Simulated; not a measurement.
Geometry optimisation, DFT PBEsol, scalar-relativistic, plane waves, PAW.

Input:

```yaml
crystal:
  lattice:
    - [10.16, 0.0, 0.0]
    - [0.0, 7.184205, 0.0]
    - [0.0, 0.0, 16.388154]
  atoms:
    - { symbol: Th, position: [0.25, 0.25, 0.0610197] }
    - { symbol: Th, position: [0.75, 0.25, 0.0610197] }
    - { symbol: Th, position: [0.25, 0.75, 0.0610197] }
    - { symbol: Th, position: [0.75, 0.75, 0.0610197] }
    - { symbol: Th, position: [0.0, 0.0, 0.1706142] }
    - { symbol: Th, position: [0.5, 0.0, 0.1706142] }
    - { symbol: Th, position: [0.0, 0.5, 0.1706142] }
    - { symbol: Th, position: [0.5, 0.5, 0.1706142] }
    - { symbol: Th, position: [0.25, 0.25, 0.2802087] }
    - { symbol: Th, position: [0.75, 0.25, 0.2802087] }
    - { symbol: Th, position: [0.25, 0.75, 0.2802087] }
    - { symbol: Th, position: [0.75, 0.75, 0.2802087] }
    - { symbol: Th, position: [0.0, 0.0, 0.3898031] }
    - { symbol: Th, position: [0.5, 0.0, 0.3898031] }
    - { symbol: Th, position: [0.0, 0.5, 0.3898031] }
    - { symbol: Th, position: [0.5, 0.5, 0.3898031] }
    - { symbol: "N", position: [0.0082847, 0.510121, 0.563099] }
    - { symbol: H, position: [0.0862434, 0.4944719, 0.5997109] }
    - { symbol: H, position: [-0.069674, 0.5257701, 0.5997109] }
basis:
  ecutwfc: 420.0
kpoints:
  mp_grid: { grid: [2, 3, 1] }
hamiltonian:
  xc: pbesol
scf:
  occupations: { method: gaussian, width: 0.05 }
  lower_state_search: "off"
relax:
  f_tol: 0.03
  max_steps: 60
  adjacent_minimum: "off"
  constraints: [{ sites: [0, 1, 2, 3] }]
```

Command:

```bash
$ dft run input.yaml --threads 4 --pin off --max-ram 10240MiB --backend cpu --events-out ev --progress --plain --runs-dir out
```

Task: Where does it end, and by what steps?

Result: The run converged. Limits of this set-up: coarse k mesh, thin slab, slab without dipole correction, odd electron count without spin. After 19 steps the energy has fallen by 2.653 eV; H18 moved furthest, 2.38 Å. Joined: Th13–N17 (4.52 → 2.46 Å).

```tsv
step	energy less start (eV)	largest force component (eV/Å)	accepted
0	0.0000	3.468	yes
1	-0.9045	1.917	yes
2	-1.2744	2.142	yes
3	-1.6913	0.336	yes
4	-1.9043	0.212	yes
5	-2.0091	0.139	yes
6	-2.0462	0.296	yes
7	-2.0625	0.072	yes
8	-2.0700	0.054	yes
9	-2.0862	0.239	yes
10	-2.1152	0.251	yes
11	-2.1663	0.246	yes
12	-2.2376	0.668	yes
13	-2.3449	0.398	yes
14	-2.4598	1.315	yes
15	-2.5896	0.295	yes
16	-2.6373	0.256	yes
17	-2.6410	0.186	yes
18	-2.6517	0.050	yes
19	-2.6525	0.012	yes
```

```xyz
19
Lattice="10.1600 0.0000 0.0000 0.0000 7.1842 0.0000 0.0000 0.0000 16.3882" Properties=species:S:1:pos:R:3
Th 2.540 1.796 1.000
Th 7.620 1.796 1.000
Th 2.540 5.388 1.000
Th 7.620 5.388 1.000
Th 0.000 0.003 2.565
Th 5.080 -0.023 2.490
Th -0.001 3.588 2.566
Th 5.080 3.611 2.491
Th 2.589 1.791 4.338
Th 7.571 1.793 4.340
Th 2.573 5.384 4.349
Th 7.588 5.385 4.350
Th 0.001 -0.070 5.954
Th 5.079 0.005 5.869
Th 0.002 3.656 5.953
Th 5.078 3.583 5.870
N 0.001 5.384 7.707
H 0.832 5.385 8.317
H -0.829 5.383 8.318
```

Whether the end is a true minimum wasn't checked by a vibrational analysis.

Time of the run: 3 min on 4 threads of Intel(R) Xeon(R) 6975P-C (Granite Rapids), on a shared host, peak memory 2.8 GiB.
